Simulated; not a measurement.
Harmonic frequencies (cm⁻¹) at PBE0-D4/def2-TZVP from the program: 68, 125, 216, 226, 241, 323, 418, 524, 592, 630, 703, 845, 910, 927, 949, 988, 1019, 1117, 1192, 1266, 1313, 1395, 1415, 1478, 1488, 1497, 1501, 2225, 2233, 3007, 3037, 3039, 3106, 3107, 3118, 3120.

Each molecule was computed in one conformer, which needn't be the lowest.

Q: Which molecule is it?
A. `N[Si](N)(N)O`
B. `C[Si](C)(C)Cl`
C. `C[Si](C)(S)S`
D. `CC(C)[SiH2]Cl`

A: D.

Wall-clock times of runs on species here: PBE0-D4/def2-TZVP vibrational analysis (4 runs), 2 to 4.7 min each. They ran on 4 threads of various AMD EPYC and Arm Neoverse processors. Shared hosts; development build.
